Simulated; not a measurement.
Reactions of C$_{3}$H$_{8}$ClInO (`CC[O][In]([CH3])[Cl]`).

Computed with an electronic-structure code on PBE0-D4/def2-TZVP structures; ΔE is electronic, products minus reactants. CBS: MP2 limit from def2 TZ/QZ plus the TZ coupled-cluster correction, frozen cores. This one scheme is used for every species. Functionals use def2-TZVPP. Triplets are unrestricted, without spin–orbit coupling. def2 core potentials past Kr. For Ge, In, Se, Sn outer-core shells are correlated without core-valence functions, which leaves a few kJ/mol of doubt a bond. Scalar relativity is left out up to krypton. One conformer a species, not always the lowest.

```tsv
reaction	CCSD(T)/CBS(def2) (kJ/mol)
`CC[O][In]([CH3])[Cl]` + `[AlH2][SH]` → `C[S][AlH2]` + `C[O][In]([CH3])[Cl]`	37
`CC[O][In]([CH3])[Cl]` + `C[O][GeH]([SH])[Cl]` → `C[O][GeH]([Cl])[S]C` + `CC[O][InH][Cl]`	46
`CC[O][In]([CH3])[Cl]` → `[CH2]` (triplet) + `CC[O][InH][Cl]`	472
`CC[O][In]([CH3])[Cl]` + NH₃ → `[CH3][In]([NH2])[Cl]` + ethanol	?
`CC[O][In]([CH3])[Cl]` + `CC[SiH]` → `CC[Si]CC` + `[CH3][In]([OH])[Cl]`	?
`CC[O][In]([CH3])[Cl]` + H₂Se → `[CH3][In]([Cl])[SeH]` + ethanol	-78
`CC[O][In]([CH3])[Cl]` + H₂ → `CC[O][InH][Cl]` + CH₄	-31
`CC[O][In]([CH3])[Cl]` + H₂O → `[CH3][In]([OH])[Cl]` + ethanol	12
`CC[O][In]([CH3])[Cl]` + `C[NH][SnH]([F])[Cl]` → `CC[N](C)[SnH]([F])[Cl]` + `[CH3][In]([OH])[Cl]`	-23
`CC[O][In]([CH3])[Cl]` + `N[Si](F)(F)F` → `CN[Si](F)(F)F` + `CC[O][InH][Cl]`	?
```

Fill in the missing values. (An estimate is asked.)

Computed: `CC[O][In]([CH3])[Cl]` + NH₃ → `[CH3][In]([NH2])[Cl]` + ethanol: +24.5 kJ/mol; `CC[O][In]([CH3])[Cl]` + `CC[SiH]` → `CC[Si]CC` + `[CH3][In]([OH])[Cl]`: -67.9 kJ/mol; `CC[O][In]([CH3])[Cl]` + `N[Si](F)(F)F` → `CN[Si](F)(F)F` + `CC[O][InH][Cl]`: +77.2 kJ/mol.

Largest T1 diagnostic: 0.015, for `CC[O][InH][Cl]`.

Wall times of runs on species here (2 to 16 atoms): PBE0-D4/def2-TZVPP single point (23 runs), 0.05 to 6.5 s each on 2 to 4 threads, plus one NVIDIA H100 GPU for 3 of the runs; PBE0-D4/def2-TZVP vibrational analysis (19 runs), 0.15 s to 4.3 min each on 2 to 4 threads, plus one NVIDIA H100 GPU for one of the runs. They ran on various AMD EPYC, Arm Neoverse and Intel Xeon processors (where recorded). Some hosts and some GPUs were shared, and the program was a development build.
